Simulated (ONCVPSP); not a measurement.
## PBEsol ONCV dataset for V (Z = 23), scalar-relativistic all-electron reference.

ONCVPSP 4.0.1 input, shortened (lines: element, Z, core and valence counts, functional; n l f; lmax; l rc ep ncon nbas qcut; lloc lpopt rc5 dvloc0; l nproj debl; icmod fcfact rcfact), PBEsol, scalar-relativistic:

```
  V 23.00    5    2  -116133      upf
    1    0    2.00
    2    0    2.00
    2    1    6.00
    3    0    2.00
    3    1    6.00
    3    2    3.00
    4    0    2.00
    3
    0    2.50    0.00    5    8    2.20
    1    2.00    0.40    4    9    4.40
    2    1.35    0.00    4    9   13.40
    3    2.05    0.02    3    8    6.20
    4    1    1.15    6.00
    0    2    3.70
    1    2    1.90
    2    2    1.60
    3    2    2.80
    1    0.40    0.00
```

All-electron outer shells of the reference configuration (PBEsol, scalar-relativistic, ld1.x):

```csv
shell,level (eV),outermost node (bohr),outermost maximum (bohr)
3p,-43.95,0.35,0.84
3d,-5.18,–,0.90
4s,-4.72,1.17,2.76
```

**Question.** Does the generator finish with these settings?

**Answer.** No. ONCVPSP 4.0.1 stopped with "ERROR pspot: first pseudo wave function has node, program will stop": the optimised pseudo-wave of the first projector has a node, so the radial equation cannot be inverted for a potential. It happened in the f channel.

Time and hardware: the ONCVPSP run behind this lasted 2.1 s of wall time on one thread (processor not recorded).
